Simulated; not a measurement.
Basis sets compared for Cu2(guanMe)2 (C₁₀H₂₄Cu₂N₆). Charge 0, multiplicity 1. Geometry r2SCAN-D4/def2-SVP. The program on 2 threads of AMD EPYC 7R13 on a shared host and a share (18 GiB) of an NVIDIA H100 80GB HBM3; times are rough, and most runs start from earlier orbitals.

```tsv
atom	x (Å)	y (Å)	z (Å)
Cu1	0.0108	0.6206	-1.0199
N2	1.0642	1.9023	-0.1443
C3	0.9212	3.3133	-0.4547
C4	1.7463	1.5288	0.9488
N5	2.7195	2.3773	1.4740
C6	2.8261	2.6241	2.8924
C7	3.6715	3.0552	0.6260
N8	1.5054	0.3503	1.5422
C9	2.5444	-0.2807	2.3361
Cu10	-0.0159	-0.6164	1.0226
N11	-1.5344	-1.5087	0.3767
C12	-2.5958	-1.9110	1.2820
C13	-1.7486	-1.5271	-0.9474
N14	-2.7184	-2.3783	-1.4745
C15	-2.8440	-3.7481	-1.0351
C16	-3.6479	-1.9358	-2.4865
N17	-1.0424	-0.7380	-1.7707
C18	-0.8733	-1.1187	-3.1615
H19	1.6080	3.6554	-1.2530
H20	1.0930	3.9561	0.4275
H21	-0.1023	3.5064	-0.8159
H22	3.7507	2.2060	3.3367
H23	1.9636	2.1823	3.4081
H24	2.8221	3.7130	3.0901
H25	4.7015	2.8627	0.9826
H26	3.5891	2.6709	-0.3992
H27	3.5247	4.1530	0.6005
H28	2.5429	-1.3664	2.1441
H29	2.3977	-0.1524	3.4261
H30	3.5511	0.1026	2.0901
H31	-2.4658	-2.9373	1.6770
H32	-3.5924	-1.8628	0.8073
H33	-2.6074	-1.2372	2.1546
H34	-2.8300	-4.4291	-1.9075
H35	-3.7805	-3.9395	-0.4748
H36	-1.9948	-4.0059	-0.3887
H37	-3.5539	-0.8505	-2.6223
H38	-3.4871	-2.4260	-3.4666
H39	-4.6860	-2.1525	-2.1698
H40	-1.5417	-0.5646	-3.8487
H41	0.1587	-0.8961	-3.4787
H42	-1.0502	-2.1969	-3.3256
```

Single mean-field runs in def2-SVP, def2-TZVP are fitted with def2-universal-jkfit.

Binding counts from free atoms (Cu doublet, N quartet, C triplet, H doublet) in the same basis, without a counterpoise term.

```json
{"level": "PBE-D4/def2-SVP", "functions": "406", "energy (Eh)": "-4002.8022", "HOMO (eV)": "-3.39", "LUMO (eV)": "0.01", "binding per atom (eV)": "4.26", "wall time": "2.9 s"}
{"level": "PBE0-D4/def2-SVP", "functions": "406", "energy (Eh)": "-4002.8734", "HOMO (eV)": "-4.62", "LUMO (eV)": "0.76", "binding per atom (eV)": "4.15", "wall time": "3.4 s"}
```

Estimate the rows for PBE-D4/def2-TZVP (with forces), PBE0-D4/def2-TZVP.


```csv
level,functions,energy (Eh),HOMO (eV),LUMO (eV),binding per atom (eV),wall time
PBE-D4/def2-TZVP (with forces),730,-4004.0783,-3.67,-0.28,4.18,5.5 s
PBE0-D4/def2-TZVP,730,-4004.1174,-4.87,0.46,4.07,6.5 s
```
